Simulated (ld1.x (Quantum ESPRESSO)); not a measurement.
**Building the PAW potential for tin (LDA (PZ), scalar-relativistic).**

The input file (ld1.x (Quantum ESPRESSO) 7.5):

```
&input
   title='Sn', zed=50., rel=1, dft='PZ', iswitch=3,
   config='[Kr] 4d10 5s2 5p0',
   nld=3, rlderiv=1.80, eminld=-13.0, emaxld=5.0, deld=0.04
 /
 &inputp
   pseudotype=3, lpaw=.true., tm=.true., lloc=-1, rcloc=1.50,
   nlcc=.false.,
   which_augfun='GAUSS', rmatch_augfun=0.90,
   file_pseudopw='Sn.UPF', file_wfcaegen='ae.wfc', file_wfcncgen='nc.wfc', file_beta='beta', file_chi='chi', file_wfcusgen='us.wfc'
 /
6
4S  1  0   2.00   0.00  1.05  1.30  0.0
5S  2  0   2.00   0.00  1.05  1.30  0.0
4P  2  1   6.00   0.00  1.25  1.65  0.0
5P  3  1   0.00   0.00  1.25  1.65  0.0
4D  3  2  10.00   0.00  1.10  1.30  0.0
4D  3  2   0.00  -2.90  1.10  1.30  0.0
 &test
   configts(1)='4s2 4p6 4d10 5s2 5p0'
 /
```

Command:

```bash
ld1.x < Sn.in > Sn.out
```

Output (shortened: banner, matrices, multipoles, cross overlaps and the repeated all-electron block are left out):

```
Program LD1 v.7.5
     --------------------------- All-electron run ----------------------------

     Sn
     scalar relativistic calculation

     atomic number is 50.00
     dft =PZ   lsd =0 sic =0 latt =0  beta=0.20 tr2=1.0E-14
     Exchange-correlation= PZ
                           (   1   1   0   0   0   0   0)
     mesh =1243 r(mesh) = 100.78374 a.u. xmin = -7.00 dx = 0.01250
     1 Ry =  13.60569312 eV, c = 137.03599908

     n l     nl                  e(Ry)          e(Ha)          e(eV)
     1 0     1S 1( 2.00)     -2131.3116     -1065.6558    -28997.9713
     2 0     2S 1( 2.00)      -322.9207      -161.4604     -4393.5603
     2 1     2P 1( 6.00)      -290.1970      -145.0985     -3948.3311
     3 0     3S 1( 2.00)       -63.3221       -31.6611      -861.5415
     3 1     3P 1( 6.00)       -52.6274       -26.3137      -716.0326
     4 0     4S 1( 2.00)       -11.1162        -5.5581      -151.2430
     4 1     4P 1( 6.00)        -7.8747        -3.9373      -107.1401
     3 2     3D 1(10.00)       -36.1126       -18.0563      -491.3367
     4 2     4D 1(10.00)        -3.1888        -1.5944       -43.3852
     5 0     5S 1( 2.00)        -1.9502        -0.9751       -26.5342
     5 1     5P 1( 0.00)        -1.3328        -0.6664       -18.1333

     final scf error:  7.7E-15 reached in  30 iterations

     Etot =  -12342.161717 Ry,   -6171.080858 Ha, -167923.664793 eV

     Ekin =   12883.143862 Ry,    6441.571931 Ha,  175284.101852 eV
     Encl =  -29794.876293 Ry,  -14897.438147 Ha, -405379.943483 eV
     Eh   =    4887.402290 Ry,    2443.701145 Ha,   66496.495729 eV
     Exc  =    -317.831576 Ry,    -158.915788 Ha,   -4324.318891 eV

     normalization and overlap integrals

     s(1S/1S) =  1.000000  <r> =   0.0291  <r2> =    0.0011  r(max) =   0.0188
     s(2S/2S) =  1.000000  <r> =   0.1256  <r2> =    0.0186  r(max) =   0.1068
     s(2P/2P) =  1.000000  <r> =   0.1096  <r2> =    0.0147  r(max) =   0.0853
     s(3S/3S) =  1.000000  <r> =   0.3399  <r2> =    0.1321  r(max) =   0.3090
     s(3P/3P) =  1.000000  <r> =   0.3381  <r2> =    0.1327  r(max) =   0.3013
     s(4S/4S) =  1.000000  <r> =   0.8182  <r2> =    0.7581  r(max) =   0.7412
     s(4P/4P) =  1.000000  <r> =   0.8854  <r2> =    0.8966  r(max) =   0.7890
     s(3D/3D) =  1.000000  <r> =   0.3148  <r2> =    0.1177  r(max) =   0.2498
     s(4D/4D) =  1.000000  <r> =   1.0929  <r2> =    1.4168  r(max) =   0.8829
     s(5S/5S) =  1.000000  <r> =   2.2045  <r2> =    5.4691  r(max) =   1.9406
     s(5P/5P) =  1.000000  <r> =   2.6440  <r2> =    7.8961  r(max) =   2.3117

     ------------------------ End of All-electron run ------------------------

     --------------------- Generating PAW atomic setup --------------------

      Generating local potential from pseudized AE potential:
      Matching radius rcloc =   1.5000

      Local pseudo, rcloc= 1.511 Estimated cut-off energy=    10.46 Ry

      Computing core charge for PAW:

       r > 0.53 : true rho core
       r < 0.53 : rho core = a sin(br)/r    a=  61.24  b=   5.10

      Integrated core pseudo-charge :   8.10
      Wfc-us  4S rcutus= 1.301  Estimated cut-off energy=    32.53 Ry
      Wfc-us  5S rcutus= 1.301  Estimated cut-off energy=    65.55 Ry
      Wfc-us  4P rcutus= 1.670  Estimated cut-off energy=    31.68 Ry
      Wfc-us  5P rcutus= 1.670  Estimated cut-off energy=    24.16 Ry
      Wfc-us  4D rcutus= 1.301  Estimated cut-off energy=    68.74 Ry
      Wfc-us  4D rcutus= 1.301  Estimated cut-off energy=    69.86 Ry

     Required augmentation: GAUSS   radius:    0.900000
     Message from routine us2paw:
     GAUSS augmentation functions are ususally harder than BESSEL; use BESSEL instead unless you have discontinuity in local potential

     Estimated PAW energy = -701.477062 Ryd

     ------------------- End of pseudopotential generation -------------------

     Computing logarithmic derivative in   1.78916
     Computing logarithmic derivative in   1.78916
     Computing the partial wave expansion
     R is outside the sphere for l=    0 j= 0.00
     R is outside the sphere for l=    0 j= 0.00
     R is outside the sphere for l=    1 j= 0.00
     R is outside the sphere for l=    1 j= 0.00
     R is outside the sphere for l=    2 j= 0.00
     R is outside the sphere for l=    2 j= 0.00

     ---------------------- Testing the pseudopotential ----------------------

     Sn
     scalar relativistic calculation

     atomic number is 50.00   valence charge is 22.00
     dft = SLA  PZ   NOGX NOGC   lsd =0 sic =0 latt =0  beta=0.20 tr2=1.0E-14
     mesh =1243 r(mesh) = 100.78374 xmin = -7.00 dx = 0.01250

     n l     nl             e AE (Ry)        e PS (Ry)    De AE-PS (Ry)
     1 0     4S   1( 2.00)      -11.11615      -11.11598       -0.00018
     2 1     4P   1( 6.00)       -7.87466       -7.87452       -0.00013
     3 2     4D   1(10.00)       -3.18876       -3.18865       -0.00011
     2 0     5S   1( 2.00)       -1.95023       -1.95020       -0.00003
     3 1     5P   1( 0.00)       -1.33277       -1.33274       -0.00003

     eps = 2.9E-16  iter =  8

     Etot =  -12342.161717 Ry,   -6171.080858 Ha, -167923.664793 eV
     Etotps =  -701.477123 Ry,    -350.738562 Ha,   -9544.082474 eV

     Ekin =     561.585119 Ry,     280.792560 Ha,    7640.754794 eV
     Encl =   -1278.842488 Ry,    -639.421244 Ha,  -17399.538438 eV
     Ehrt =     333.612752 Ry,     166.806376 Ha,    4539.032730 eV
     Ecxc =    -317.832507 Ry,    -158.916254 Ha,   -4324.331560 eV

     ---------------------- End of pseudopotential test ----------------------
```

The ghost test of this file was not conclusive. Its overlap operator is not positive definite in a basis up to 400 Ry (lowest eigenvalue s -0.04), so the file is unfit for use: the generalised eigenproblem breaks down once the basis is large enough, and its test numbers describe a broken file.

Generation and configuration tests took about 0.94 s on one core of a shared server CPU.

Transferability test of the new file with ld1.x, input:

```
&input
   title='Sn', zed=50., rel=1, dft='PZ', iswitch=2,
   config='[Kr] 4d10 5s2 5p0'
 /
 &test
   file_pseudo='Sn.UPF', nconf=10,
   configts(1)='4s2 4p6 4d10 5s2 5p0',
   configts(2)='4s2 4p6 4d10 5s2 5p2',
   configts(3)='4s2 4p6 4d10 5s2 5p1',
   configts(4)='4s2 4p6 4d10 5s1 5p0',
   configts(5)='4s2 4p6 4d10 5s1 5p2',
   configts(6)='4s1 4p6 4d10 5s2 5p2',
   configts(7)='4s2 4p6 4d10 5s2 5p2.3',
   configts(8)='4s2 4p6 4d10 5s2 5p1.5',
   configts(9)='4s2 4p6 4d10 5s2 5p2', lsdts(9)=1,
   configts(10)='4s2 4p6 4d10 5s2 5p1', lsdts(10)=1
 /
```

```bash
ld1.x < Sn.test.in > Sn.test.out
```

Pseudopotential blocks of its output, shortened (energy terms left out):

```
     ---------------------- Testing the pseudopotential ----------------------

     n l     nl             e AE (Ry)        e PS (Ry)    De AE-PS (Ry)
     1 0     4S   1( 2.00)      -11.11615      -11.11598       -0.00018
     2 1     4P   1( 6.00)       -7.87466       -7.87452       -0.00013
     3 2     4D   1(10.00)       -3.18876       -3.18865       -0.00011
     2 0     5S   1( 2.00)       -1.95023       -1.95020       -0.00003
     3 1     5P   1( 0.00)       -1.33277       -1.33274       -0.00003

     eps = 3.1E-16  iter =  8

     Etot =  -12342.161717 Ry,   -6171.080858 Ha, -167923.664793 eV
     Etotps =  -701.477123 Ry,    -350.738562 Ha,   -9544.082473 eV

     ---------------------- End of pseudopotential test ----------------------
```

The test run then stopped with an error in new_paw_hamiltonian: “negative rho”.
